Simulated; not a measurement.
Results of a calculation; reference values are marked as such.
Sc IV, 18 electrons, occupied as [Ar].

Code: a radial shooting solver on a logarithmic mesh with Libxc functionals. Model: scalar-relativistic Kohn-Sham, SCAN, spin-polarised, spherical densities, finite nucleus; meta-GGA in the generalised Kohn-Sham scheme; Fermi nuclear charge, rms radius 3.5459 fm.

Energy parts (eV):
part                      energy
total                 -20755.290
kinetic                20915.770
electron-nucleus      -48716.411
Hartree                 8090.380
exchange-correlation   -1045.029

Orbitals (lengths in bohr, moments of r in powers of bohr):
orbital  occ.  eigenvalue (eV)      <r^4>
1s          2        -4448.967  0.0001332
2s          2        -514.6623    0.03405
2p          6        -426.1436    0.02816
3s          2         -88.3193      2.606
3p          6         -65.4428      3.692

The highest occupied level is 3p at -65.443 eV. For comparison, the ionisation energy in NIST's Atomic Spectra Database is 73.489 eV (measured). In exact Kohn-Sham theory the highest level is minus the ionisation energy, but local and semilocal functionals leave it too shallow, through self-interaction and a potential that decays too fast; potentials with the right tail come closer.

Empty levels of this run are not shown, since the potential may be unsettled where no density lies.

The calculation behind this took 0.15 s on one thread (processor not recorded).
